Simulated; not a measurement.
Results of a calculation; reference values are marked as such.
S VIII, configuration [He] 2s2 2p5. Level of theory: scalar-relativistic Kohn-Sham, r2SCAN, spin-polarised, spherical densities, finite nucleus; open shells are filled with parallel spins first; meta-GGA in the generalised Kohn-Sham scheme; Fermi nuclear charge, rms radius 3.2611 fm (a radial shooting solver on a logarithmic mesh with Libxc functionals).

Normalised radial functions P(r) = r R(r), r in bohr:

| r | 1s up | 2s down |
|---|---|---|
| 0.006963 | 0.7884 | 0.2247 |
| 0.008781 | 0.9643 | 0.2745 |
| 0.01099 | 1.1629 | 0.3306 |
| 0.01385 | 1.3988 | 0.3967 |
| 0.01733 | 1.6530 | 0.4671 |
| 0.02186 | 1.9367 | 0.5440 |
| 0.02735 | 2.2172 | 0.6168 |
| 0.03449 | 2.4928 | 0.6821 |
| 0.04349 | 2.7220 | 0.7239 |
| 0.05441 | 2.8625 | 0.7251 |
| 0.06862 | 2.8837 | 0.6649 |
| 0.08585 | 2.7522 | 0.5267 |
| 0.1083 | 2.4463 | 0.2849 |
| 0.1355 | 2.0086 | -0.0461 |
| 0.1708 | 1.4703 | -0.4685 |
| 0.2154 | 0.9404 | -0.9144 |
| 0.2695 | 0.5228 | -1.2841 |
| 0.3399 | 0.2322 | -1.5098 |
| 0.4252 | 0.0829 | -1.5130 |
| 0.5363 | 0.0208 | -1.2925 |
| 0.6709 | 0.0038 | -0.9372 |
| 0.8461 | 0.0004 | -0.5474 |
| 1.067 | 0.0000 | -0.2483 |
| 1.335 | 0.0000 | -0.0862 |
| 1.684 | 0.0000 | -0.0198 |
| 2.106 | 0.0000 | -0.0031 |
| 2.656 | 0.0000 | -0.0002 |
| 3.323 | 0.0000 | 0.0000 |
| 4.191 | 0.0000 | 0.0000 |

1s up: eigenvalue -2591.5 eV, 0 radial nodes, <r> = 0.0968 bohr, 90 % of the charge inside 0.173 bohr. 2s down: eigenvalue -361.98 eV, 1 radial node at r = 0.132 bohr, <r> = 0.463 bohr, 90 % of the charge inside 0.720 bohr.

Time and hardware: the calculation behind this needed 0.06 s of wall time on one thread (processor not recorded).
